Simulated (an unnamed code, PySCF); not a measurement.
Stretching the C3–H4 bond in CH4Cd (SMILES [CH3][CdH]) (multiplicity 1 held, fragments rigid). Energies count from the point at 1.090 Å.
Geometry at that point (charge 0, multiplicity 1):
```json
[
 {"atom": "Cd", "x (Å)": "-0.2807", "y (Å)": "-0.1510", "z (Å)": "-0.0414"},
 {"atom": "H", "x (Å)": "-1.7499", "y (Å)": "-0.9416", "z (Å)": "-0.2582"},
 {"atom": "C", "x (Å)": "1.5814", "y (Å)": "0.8509", "z (Å)": "0.2333"},
 {"atom": "H", "x (Å)": "2.0312", "y (Å)": "0.5593", "z (Å)": "1.1828"},
 {"atom": "H", "x (Å)": "1.4329", "y (Å)": "1.9311", "z (Å)": "0.2353"},
 {"atom": "H", "x (Å)": "2.2707", "y (Å)": "0.5954", "z (Å)": "-0.5719"}
]
```

R- and RO- levels are restricted; in cc, def2 and unpolarised 6-31G sets they are followed outwards from rest. U- levels take the lowest unrestricted solution at each point, which mixes spins at long bonds. Curves can end on different states.

Frozen-core correlation. Rows in LANL2DZ carry no dispersion term and start afresh at each structure. LANL2DZ brings its own core potentials from Na on.

Run with the unnamed code (Gaussian basis) for Hartree–Fock, density functionals and correlated methods; PySCF for LANL2DZ rows.  In def2 rows elements past Kr take small-core potentials, without spin–orbit coupling.

Q: One of these levels gives 468.3 kJ/mol for the energy at R = 3.489 Å. Which?
A) U-HF/LANL2DZ
B) R-MP2/def2-TZVPP
C) U-PBE/def2-TZVPP
D) R-CCSD/def2-TZVPP

A: C, U-PBE/def2-TZVPP. The others give 368.8 (U-HF/LANL2DZ), 654.6 (R-MP2/def2-TZVPP), 531.6 (R-CCSD/def2-TZVPP). This far out on the curve restricted CCSD, like restricted MP2, ends too high: that is a failure of the method on a closed-shell reference, not the bond's true energy.

Doubts at one or more of the structures used: a spin-contaminated determinant (U-HF/LANL2DZ, U-PBE/def2-TZVPP); a restricted determinant that unrestricted orbitals would lower (R-MP2/def2-TZVPP, R-CCSD/def2-TZVPP); other coupled-cluster roots lie near (R-CCSD/def2-TZVPP); T1 above 0.05 (R-CCSD/def2-TZVPP).

The unnamed code is a quantum-chemistry and plane-wave program.
